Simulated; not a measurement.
The osmium ion Os3+, 73 electrons, occupied as [Xe] 4f14 5d5.

All-electron calculation, scalar-relativistic Kohn-Sham, MS2 meta-GGA, spin-unpolarised, spherical densities, finite nucleus; meta-GGA in the generalised Kohn-Sham scheme; Fermi nuclear charge, rms radius 5.4126 fm. Program: a radial shooting solver on a logarithmic mesh with Libxc functionals.

Energy parts (hartree):
part                       energy
total                 -17248.1799
kinetic                19111.2026
electron-nucleus      -42660.4710
Hartree                 6637.2089
exchange-correlation    -336.1205

Orbitals (lengths in bohr, moments of r in powers of bohr):
1s: occ. 2; eigenvalue (hartree) -2716.886; <1/r> 90.45; <r> 0.01773; <r^4> 5.121e-07; <r^2> 0.0004333
2s: occ. 2; eigenvalue (hartree) -474.4730; <1/r> 21.19; <r> 0.07486; <r^4> 0.00007614; <r^2> 0.006635
2p: occ. 6; eigenvalue (hartree) -413.1296; <1/r> 19.05; <r> 0.06728; <r^4> 0.00006065; <r^2> 0.005532
3s: occ. 2; eigenvalue (hartree) -111.4880; <1/r> 7.854; <r> 0.1937; <r^4> 0.002772; <r^2> 0.04290
3p: occ. 6; eigenvalue (hartree) -93.41448; <1/r> 7.213; <r> 0.1944; <r^4> 0.003014; <r^2> 0.04384
3d: occ. 10; eigenvalue (hartree) -73.25257; <1/r> 6.801; <r> 0.1763; <r^4> 0.002330; <r^2> 0.03639
4s: occ. 2; eigenvalue (hartree) -24.53043; <1/r> 3.342; <r> 0.4315; <r^4> 0.06379; <r^2> 0.2101
4p: occ. 6; eigenvalue (hartree) -18.59159; <1/r> 3.032; <r> 0.4590; <r^4> 0.08508; <r^2> 0.2394
4d: occ. 10; eigenvalue (hartree) -11.21304; <1/r> 2.706; <r> 0.4887; <r^4> 0.1223; <r^2> 0.2764
4f: occ. 14; eigenvalue (hartree) -3.04557; <1/r> 2.241; <r> 0.5561; <r^4> 0.3187; <r^2> 0.3811
5s: occ. 2; eigenvalue (hartree) -4.49759; <1/r> 1.331; <r> 1.005; <r^4> 1.869; <r^2> 1.133
5p: occ. 6; eigenvalue (hartree) -2.99424; <1/r> 1.132; <r> 1.160; <r^4> 3.476; <r^2> 1.519
5d: occ. 5; eigenvalue (hartree) -1.28466; <1/r> 0.8030; <r> 1.605; <r^4> 14.86; <r^2> 2.978
6s: occ. 0; eigenvalue (hartree) -1.10977; <1/r> 0.5188; <r> 2.457; <r^4> 65.02; <r^2> 6.732
6p: occ. 0; eigenvalue (hartree) -0.80060; <1/r> 0.4238; <r> 2.983; <r^4> 142.0; <r^2> 9.935

The highest occupied level is 5d at -34.957 eV. Summed over all electrons, <r^2> = 36.99 bohr^2, which gives a Langevin (diamagnetic) susceptibility term of -29.3 x 10^-6 cm^3/mol.

Run time: the calculation behind this took 0.13 s of wall time on one thread (processor not recorded).
